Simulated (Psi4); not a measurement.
Ir, charge +1, triplet (a state made from the parent by changing its charge; the spin is typed, not shown lowest) (core potentials on Ir); HF/def2-SVP in Psi4.

Input for Psi4:
```
memory 2 GB

molecule mol {
1 3
  Ir    0.000000    0.000000    0.000000
}

set basis def2-svp
set reference rohf

energy('scf')
print_variables()
```

What the program printed (banner, timings and long lists left out):

```
   => Loading Basis Set <=

    Name: DEF2-SVP
    Role: ORBITAL
    Keyword: BASIS

    !!!  WARNING: ECP capability is in beta. Please check occupations closely.  !!!

         ---------------------------------------------------------
                                   SCF
               by Justin Turney, Rob Parrish, Andy Simmonett
                          and Daniel G. A. Smith
                             ROHF Reference
         ---------------------------------------------------------

  ==> Geometry <==

    Molecular point group: d2h
    Geometry (in Angstrom), charge = 1, multiplicity = 3:

       Center              X                  Y                   Z               Mass
    ------------   -----------------  -----------------  -----------------  -----------------
         IR           0.000000000000     0.000000000000     0.000000000000   192.962921600000

  Running in d2h symmetry.

  Rotational constants: A = ************  B = ************  C = ************ [cm^-1]
  Rotational constants: A = ************  B = ************  C = ************ [MHz]
  Nuclear repulsion =    0.000000000000000

  Charge       = 1
  Multiplicity = 3
  Electrons    = 16
  Nalpha       = 9
  Nbeta        = 7

  ==> Algorithm <==

  SCF Algorithm Type is DF.
  DIIS enabled.
  MOM disabled.
  Fractional occupation disabled.
  Guess Type is CORE.
  Energy threshold   = 1.00e-06
  Density threshold  = 1.00e-06
  Integral threshold = 1.00e-12

  ==> Primary Basis <==

  Basis Set: DEF2-SVP
    Blend: DEF2-SVP
    Number of shells: 12
    Number of basis functions: 32
    Number of Cartesian functions: 37
    Spherical Harmonics?: true
    Max angular momentum: 3

  Core potential: DEF2-SVP
    Number of shells: 4
    Number of ECP primitives: 10
    Number of ECP core electrons: 60
    Max angular momentum: 3

   => Loading Basis Set <=

    Name: (DEF2-SVP AUX)
    Role: JKFIT
    Keyword: DF_BASIS_SCF

  ==> Integral Setup <==

  SCF_SUBTYPE=INCORE selected. In-core MEM_DF algorithm will be used.
  Using in-core AOs.

  ==> MemDFJK: Density-Fitted J/K Matrices <==

    J tasked:                   Yes
    K tasked:                   Yes
    wK tasked:                   No
    Algorithm:                 Core
    Schwarz Cutoff:           1E-12
    Mask sparsity (%):       0.0000
    Fitting Condition:        1E-10

   => Auxiliary Basis Set <=

  Basis Set: (DEF2-SVP AUX)
    Blend: DEF2-UNIVERSAL-JKFIT
    Number of shells: 45
    Number of basis functions: 227
[...]
   @DF-ROHF iter   8:  -103.14653117127955   -1.81122e-05   6.25781e-05 DIIS
   @DF-ROHF iter   9:  -103.14654249098987   -1.13197e-05   3.06068e-05 DIIS
   @DF-ROHF iter  10:  -103.14654514556631   -2.65458e-06   1.75967e-05 DIIS
   @DF-ROHF iter  11:  -103.14654634543106   -1.19986e-06   9.23981e-06 DIIS
   @DF-ROHF iter  12:  -103.14654665989627   -3.14465e-07   2.19164e-06 DIIS
   @DF-ROHF iter  13:  -103.14654666632777   -6.43149e-09   3.50238e-07 DIIS
  Energy and wave function converged.

  ==> Post-Iterations <==

    Orbital Energies [Eh]
    ---------------------

    Doubly Occupied:

[...]
       1B2g   -0.661572

    Singly Occupied:

[...]
    Virtual:

[...]
    Final Occupation by Irrep:
             Ag   B1g   B2g   B3g    Au   B1u   B2u   B3u
    DOCC [     2,    0,    1,    1,    0,    1,    1,    1 ]
    SOCC [     1,    1,    0,    0,    0,    0,    0,    0 ]
    NA   [     3,    1,    1,    1,    0,    1,    1,    1 ]
    NB   [     2,    0,    1,    1,    0,    1,    1,    1 ]

  @DF-ROHF Final Energy:  -103.14654666632777

   => Energetics <=

    Nuclear Repulsion Energy =              0.0000000000000000
    One-Electron Energy =                -176.1441872377338882
    Two-Electron Energy =                  72.9976405714061229
    Total Energy =                       -103.1465466663277653

Computation Completed

Properties will be evaluated at   0.000000,   0.000000,   0.000000 [a0]

Properties computed using the SCF density matrix

 Multipole Moments:

 ------------------------------------------------------------------------------------
     Multipole            Electronic (a.u.)      Nuclear  (a.u.)        Total (a.u.)
 ------------------------------------------------------------------------------------

 L = 1.  Multiply by 2.5417464519 to convert [e a0] to [Debye]
 Dipole X            :          0.0000000            0.0000000            0.0000000
 Dipole Y            :          0.0000000            0.0000000            0.0000000
 Dipole Z            :          0.0000000            0.0000000            0.0000000
 Magnitude           :                                                    0.0000000

 ------------------------------------------------------------------------------------

  Variable Map:
  ----------------------------------------------------------------------------
[...]
  Array Variable Map:
  ----------------------------------------------------------------------------
[...]
[...]
```
